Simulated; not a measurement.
Start from `C=[N][AlH][SiH3]` and change one atom or group to get `C=[N][Al]([SiH3])[SiH3]`.

PBE0-D4/def2-TZVP geometries, multiplicity 1. Each molecule was computed in one conformer, which needn't be the lowest.

```
                               property  `C=[N][AlH][SiH3]`
     LUMO energy (PBE0/def2-TZVPP) / eV               -1.19
   HOMO–LUMO gap (PBE0/def2-TZVPP) / eV                5.67
HOMO–LUMO gap (ωB97M-V/def2-TZVPP) / eV                9.62
      LUMO energy (PBE/def2-TZVPP) / eV               -2.17
     HOMO energy (PBE0/def2-TZVPP) / eV               -6.86
  HOMO energy (ωB97M-V/def2-TZVPP) / eV               -9.15
```

What does the change do to each property? (Estimate.)

Computed: 
```json
{"property": "LUMO energy (PBE0/def2-TZVPP) / eV", "`C=[N][Al]([SiH3])[SiH3]`": "-1.48", "shift": "-0.29"}
{"property": "HOMO–LUMO gap (PBE0/def2-TZVPP) / eV", "`C=[N][Al]([SiH3])[SiH3]`": "5.44", "shift": "-0.23"}
{"property": "HOMO–LUMO gap (ωB97M-V/def2-TZVPP) / eV", "`C=[N][Al]([SiH3])[SiH3]`": "9.14", "shift": "-0.48"}
{"property": "LUMO energy (PBE/def2-TZVPP) / eV", "`C=[N][Al]([SiH3])[SiH3]`": "-2.22", "shift": "-0.05"}
{"property": "HOMO energy (PBE0/def2-TZVPP) / eV", "`C=[N][Al]([SiH3])[SiH3]`": "-6.92", "shift": "-0.06"}
{"property": "HOMO energy (ωB97M-V/def2-TZVPP) / eV", "`C=[N][Al]([SiH3])[SiH3]`": "-8.95", "shift": "0.20"}
```

With PBE0 the HOMO falls by 0.06 eV and the LUMO falls by 0.29 eV, so the gap narrows by about 0.23 eV. PBE moves the HOMO by -0.07 eV and ωB97M-V by 0.20 eV. The zero-point energy changes by 46.9 kJ/mol with +9 modes.

Positive LUMOs are unbound, so they and the gaps depend on the basis.

Wall times of runs on species here (10 to 13 atoms): PBE0-D4/def2-TZVPP single point (2 runs), 2.9 to 3.8 s each; B97M-V/def2-TZVPP single point (2 runs), 9 to 12 s each; wB97M-V/def2-TZVPP single point (2 runs), 11 to 15 s each; PBE0-D4/def2-TZVP vibrational analysis (2 runs), 2.1 to 4.7 min each; PBE0-D4/def2-TZVP relaxation (2 runs), 3.9 to 7.6 min each. They ran on 2 to 4 threads of Arm Neoverse V2 or Intel Xeon 6975P-C (where recorded). Some hosts were shared with other jobs. The program was a development build.
